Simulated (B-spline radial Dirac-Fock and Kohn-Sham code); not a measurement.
Method: Dirac-Fock densities. Computed with a radial atomic solver.

Question: This computed X-ray form factor belongs to an atom or ion in its tabulated ground configuration. Which?

```
sin θ/λ (Å⁻¹)      f₀
         0.05  59.418
         0.15  55.265
          0.2  52.250
         0.45  37.611
          0.9  22.981
            1  21.009
          1.1  19.401
            3   6.613
            6   3.058
```

Answer: Gd⁴⁺, with 60 electrons in [Xe] 4f6. f₀ tends to the number of electrons as s goes to zero, which the first rows give only roughly, and the rate of fall reflects the nuclear charge, 64.

Question: This computed X-ray form factor belongs to an atom or ion in its tabulated ground configuration. Which?

```
sin θ/λ (Å⁻¹)       f₀
          0.1  101.854
          0.2   93.995
         0.25   89.278
          0.3   84.492
          0.4   75.487
         0.45   71.439
          0.6   61.189
          0.8   51.057
            4   11.728
```

Answer: Ds⁵⁺, with 105 electrons in [Rn] 5f14 6d5. f₀ tends to the number of electrons as s goes to zero, which the first rows give only roughly, and the rate of fall reflects the nuclear charge, 110.

Question: This computed X-ray form factor belongs to an atom or ion in its tabulated ground configuration. Which?

```csv
sin θ/λ (Å⁻¹),f₀
0.15,33.612
0.25,31.430
0.4,27.310
0.6,22.114
0.8,18.184
1.2,12.641
1.6,8.803
3,4.587
3.5,3.885
```

Answer: Ag¹²⁺, with 35 electrons in [Ar] 3d10 4s2 4p5. f₀ tends to the number of electrons as s goes to zero, which the first rows give only roughly, and the rate of fall reflects the nuclear charge, 47.

Question: This computed X-ray form factor belongs to an atom or ion in its tabulated ground configuration. Which?

```csv
sin θ/λ (Å⁻¹),f₀
0.1,68.480
0.45,59.790
0.7,50.373
0.8,46.644
1.4,29.563
1.8,22.675
2,20.155
2.5,15.897
3.5,11.764
```

Answer: Fm³¹⁺, with 69 electrons in [Xe] 4f14 5d1. f₀ tends to the number of electrons as s goes to zero, which the first rows give only roughly, and the rate of fall reflects the nuclear charge, 100.

Question: This computed X-ray form factor belongs to an atom or ion in its tabulated ground configuration. Which?

```csv
sin θ/λ (Å⁻¹),f₀
0.1,21.924
0.2,21.696
0.6,19.476
0.7,18.671
0.9,16.897
1.2,14.119
2,8.443
3.5,4.928
4,4.317
```

Answer: Ba³⁴⁺, with 22 electrons in [Ar] 3d4. f₀ tends to the number of electrons as s goes to zero, which the first rows give only roughly, and the rate of fall reflects the nuclear charge, 56.
